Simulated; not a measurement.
All-electron atom: Am0.625+ in [Rn] 5f(up 6.375, down 0) 7s2 (fractional occupations, a model configuration). Calculated with a radial shooting solver on a logarithmic mesh with Libxc functionals: scalar-relativistic Kohn-Sham, PBE, spin-polarised, spherical densities, point nucleus.

X-ray form factor f0, the Fourier transform of the density (f0(0) = 94.375):

sin(theta)/lambda (1/angstrom),f0 (electrons)
0.05,92.902
0.1,89.275
0.15,84.796
0.2,80.149
0.25,75.576
0.3,71.219
0.4,63.502
0.5,57.147
0.6,51.838
0.8,43.339
1,36.870
1.25,30.634
1.5,25.640
2,18.526

Timing: the calculation behind this took 0.42 s of wall time on one thread (processor not recorded).
